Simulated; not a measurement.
Start from `[CH3][In]([F])[SeH]` and change one atom or group to get `[F][InH][SeH]`.

PBE0-D4/def2-TZVP geometries, multiplicity 1. Each molecule was computed in one conformer, which needn't be the lowest.

Elements past krypton have def2 core potentials. Scalar relativity is left out up to krypton. Spin–orbit coupling is left out; it splits and shifts lone-pair levels of the heavy atoms by tenths of an eV.

```json
{"property": "HOMO energy (PBE/def2-TZVPP) / eV", "`[CH3][In]([F])[SeH]`": "-6.19"}
{"property": "HOMO energy (PBE0/def2-TZVPP) / eV", "`[CH3][In]([F])[SeH]`": "-7.32"}
{"property": "size of the dipole moment (B3LYP/def2-TZVPP) / D", "`[CH3][In]([F])[SeH]`": "2.99"}
{"property": "HOMO energy (B3LYP/def2-TZVPP) / eV", "`[CH3][In]([F])[SeH]`": "-7.09"}
{"property": "LUMO energy (ωB97M-V/def2-TZVPP) / eV", "`[CH3][In]([F])[SeH]`": "0.33"}
{"property": "size of the dipole moment (PBE/def2-TZVPP) / D", "`[CH3][In]([F])[SeH]`": "2.84"}
```

(1) Give the same properties after the change, and the shifts. (Estimate.)

Results:

(1) The program gave:
| property | `[F][InH][SeH]` | shift |
| --- | --- | --- |
| HOMO energy (PBE/def2-TZVPP) / eV | -6.40 | -0.21 |
| HOMO energy (PBE0/def2-TZVPP) / eV | -7.52 | -0.20 |
| size of the dipole moment (B3LYP/def2-TZVPP) / D | 2.23 | -0.76 |
| HOMO energy (B3LYP/def2-TZVPP) / eV | -7.30 | -0.21 |
| LUMO energy (ωB97M-V/def2-TZVPP) / eV | -0.08 | -0.41 |
| size of the dipole moment (PBE/def2-TZVPP) / D | 2.06 | -0.78 |

With PBE0 the HOMO falls by 0.20 eV and the LUMO falls by 0.28 eV, so the gap narrows by about 0.08 eV. PBE moves the HOMO by -0.21 eV and ωB97M-V by -0.18 eV. Dipoles are sizes alone; their direction can turn.

B3LYP here is the variant with VWN-RPA as its local correlation; programs differ in this.

Positive LUMOs are unbound, so they and the gaps depend on the basis.

Wall times of runs on species here (5 to 8 atoms): PBE0-D4/def2-TZVPP single point (2 runs), 3.3 to 3.7 s each; B97M-V/def2-TZVPP single point (2 runs), 9 to 11 s each; wB97M-V/def2-TZVPP single point (2 runs), 11 to 12 s each; PBE0-D4/def2-TZVP relaxation (2 runs), 33 to 39 s each; PBE0-D4/def2-TZVP vibrational analysis (2 runs), 1.9 min each. They ran on 2 to 4 threads of AMD EPYC 7R13 (where recorded). Some hosts were shared with other jobs. The program was a development build.
